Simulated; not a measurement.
Stretching the B1–H2 bond in BFH4O (SMILES BF.O) (multiplicity 1 held, fragments rigid). Energies count from the point at 1.201 Å.
Geometry at that point (charge 0, multiplicity 1):
```xyz
7

B     -0.697     0.242     0.153
H     -0.933     0.391     1.321
H     -1.550    -0.179    -0.580
F      0.157     1.168    -0.401
O      0.346    -1.196     0.246
H      1.124    -0.971     0.776
H      0.663    -1.398    -0.646
```

Restricted levels (R-, RO-) in cc, def2 and unpolarised 6-31G sets keep to the state of the molecule at rest. Unrestricted levels (U-) break spin symmetry where that is lower. Curves can end on different states.

Correlated levels freeze the cores.

Programs: an electronic-structure code (Gaussian orbitals). Each number belongs to the level named beside it.

**Question.** Estimate the energy at R = 3.842 Å that R-B3LYP/cc-pVTZ returns for this input.

**Answer.** 131.8 kcal/mol

**Question.** Predict the energy at R = 3.842 Å from U-SCS-MP2/cc-pVTZ.

**Answer.** 111.6 kcal/mol

**Question.** Predict the energy at R = 3.842 Å from R-HF/cc-pVTZ.

**Answer.** 162.2 kcal/mol

Doubts at one or more of the structures used: a restricted determinant that unrestricted orbitals would lower (R-HF/cc-pVTZ, R-B3LYP/cc-pVTZ); a spin-contaminated determinant (U-SCS-MP2/cc-pVTZ).

The program is an electronic-structure code.
